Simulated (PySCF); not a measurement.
The aim was a calculation of H8N3Si3, charge +1, singlet, at a GFN2-xTB geometry (a state made from the parent by changing its charge) with MP2/STO-3G (PySCF).

Input for PySCF:
```python
from pyscf import gto, scf, mp

mol = gto.Mole()
mol.atom = '''
N     0.62299801   -1.54036233    0.08250806
Si    1.73964170   -0.32533015   -0.18897763
N     1.11405294    1.22550422   -0.16891072
Si   -0.60285170    1.73300251    0.00928528
N    -1.49639650    0.25526403   -0.12757313
Si   -1.16019011   -1.39605226    0.27350873
H     0.95028882   -2.49475643    0.13332461
H     3.13092010   -0.59443914   -0.43434845
H     1.74763573    2.00385493   -0.28412092
H    -0.88752388    2.57630217   -1.14445312
H    -0.67403132    2.35717295    1.32784228
H    -1.73856370   -2.26547213   -0.74299525
H    -1.41567068   -1.73863140    1.67011209
'''
mol.basis = 'sto-3g'
mol.charge = 1
mol.spin = 0
mol.verbose = 4
mol.build()

mf = scf.RHF(mol)
mf.kernel()

pt = mp.MP2(mf)
pt.kernel()
print('E(MP2) = %.10f' % pt.e_tot)
```

What the program printed (banner, timings and long lists left out):

```
Traceback (most recent call last):
  File "input.py", line 23, in <module>
  File "site-packages/pyscf/gto/mole.py", line 2604, in build
  File "site-packages/pyscf/gto/mole.py", line 2392, in nelec
RuntimeError: Electron number 69 and spin 0 are not consistent
Note mol.spin = 2S = Nalpha - Nbeta, not 2S+1
```

What went wrong, and how is it mended?

The line of atom 12 (H) was lost. The program stops before any SCF cycle: `RuntimeError: Electron number 69 and spin 0 are not consistent`. Mend: put the missing hydrogen line back.
```diff
 mol.atom = '''
-N     0.62299801   -1.54036233    0.08250806
-Si    1.73964170   -0.32533015   -0.18897763
-N     1.11405294    1.22550422   -0.16891072
-Si   -0.60285170    1.73300251    0.00928528
-N    -1.49639650    0.25526403   -0.12757313
-Si   -1.16019011   -1.39605226    0.27350873
-H     0.95028882   -2.49475643    0.13332461
-H     3.13092010   -0.59443914   -0.43434845
-H     1.74763573    2.00385493   -0.28412092
-H    -0.88752388    2.57630217   -1.14445312
-H    -0.67403132    2.35717295    1.32784228
-H    -1.73856370   -2.26547213   -0.74299525
-H    -1.41567068   -1.73863140    1.67011209
+    N     0.622998   -1.540362    0.082508
+    Si    1.739642   -0.325330   -0.188978
+    N     1.114053    1.225504   -0.168911
+    Si   -0.602852    1.733003    0.009285
+    N    -1.496396    0.255264   -0.127573
+    Si   -1.160190   -1.396052    0.273509
+    H     0.950289   -2.494756    0.133325
+    H     3.130920   -0.594439   -0.434348
+    H     1.747636    2.003855   -0.284121
+    H    -0.887524    2.576302   -1.144453
+    H    -0.674031    2.357173    1.327842
+    H    -2.470034    0.410446   -0.340960
+    H    -1.738564   -2.265472   -0.742995
+    H    -1.415671   -1.738631    1.670112
 '''
```
The mended run converges to -1022.98449 Eh.
